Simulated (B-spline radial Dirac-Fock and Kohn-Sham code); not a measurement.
Electron momentum distribution of Pa: Compton profiles

System: the free protactinium atom, configuration 1s2 2s2 2p6 3s2 3p6 3d10 4s2 4p6 4d10 4f14 5s2 5p6 5d10 5f2 6s2 6p6 6d3 (an excited configuration).

The computed values come from a radial finite-basis atomic code: the impulse approximation on configuration-average Dirac-Fock orbitals. pz is in atomic units of momentum; subshell profiles are per electron, for a selection of subshells; open shells are spread over both j values by their weights.

```
 pz   J total   J 4d3/2   J 5p1/2   J 6p1/2   J 6d5/2
  0     12.07    0.0600     0.160     0.403     0.688
0.2     11.96    0.0600     0.160     0.402     0.682
0.3     11.73    0.0600     0.160     0.399     0.650
0.4     11.34    0.0600     0.160     0.391     0.579
0.5     10.80    0.0600     0.160     0.377     0.484
0.6     10.18    0.0600     0.160     0.357     0.384
0.8     8.935    0.0600     0.158     0.298     0.221
  1     7.841    0.0600     0.156     0.225     0.119
1.2     6.985    0.0600     0.152     0.156    0.0610
1.4     6.357    0.0600     0.146    0.0994    0.0303
1.6     5.901    0.0600     0.138    0.0607    0.0151
1.8     5.550    0.0599     0.128    0.0376   0.00816
  2     5.250    0.0599     0.117    0.0260   0.00533
2.5     4.556    0.0596    0.0873    0.0199   0.00423
  3     3.894    0.0590    0.0585    0.0189   0.00396
  4     2.920    0.0562    0.0222   0.00928   0.00197
  5     2.409    0.0506    0.0121   0.00307  0.000649
  7     1.783    0.0335    0.0105   0.00185  0.000256
 10     1.071    0.0114   0.00311  0.000648  0.000153
 15    0.5280   0.00244   0.00111  0.000183  2.19e-05
 20    0.3022   0.00224  0.000663  0.000115  1.76e-05
 30    0.1214  0.000932  8.20e-05  1.39e-05  7.47e-06
 40   0.05826  0.000256  6.40e-05  1.06e-05  1.92e-06
 60   0.01911  2.17e-05  3.10e-05  5.18e-06    < 1e-6
100  0.004482    < 1e-6  4.06e-06    < 1e-6    < 1e-6
```

J(0) = 12.07. The 6p3/2 subshell gives the largest part, 15 %.

Mean momentum ⟨p⟩ by subshell (a.u.): 1s1/2 109, 2s1/2 38.8, 2p1/2 50.3, 2p3/2 40.8, 3s1/2 19.2, 3p1/2 22.9, 3p3/2 20.0, 3d3/2 24.1, 3d5/2 23.2, 4s1/2 10.3, 4p1/2 11.6, 4p3/2 10.4, 4d3/2 11.6, 4d5/2 11.3, 4f5/2 12.3, 4f7/2 12.1, 5s1/2 5.04, 5p1/2 5.42, 5p3/2 4.88, 5d3/2 4.91, 5d5/2 4.75, 5f5/2 3.30, 5f7/2 3.21, 6s1/2 2.10, 6p1/2 2.13, 6p3/2 1.83, 6d3/2 1.11, 6d5/2 1.04.
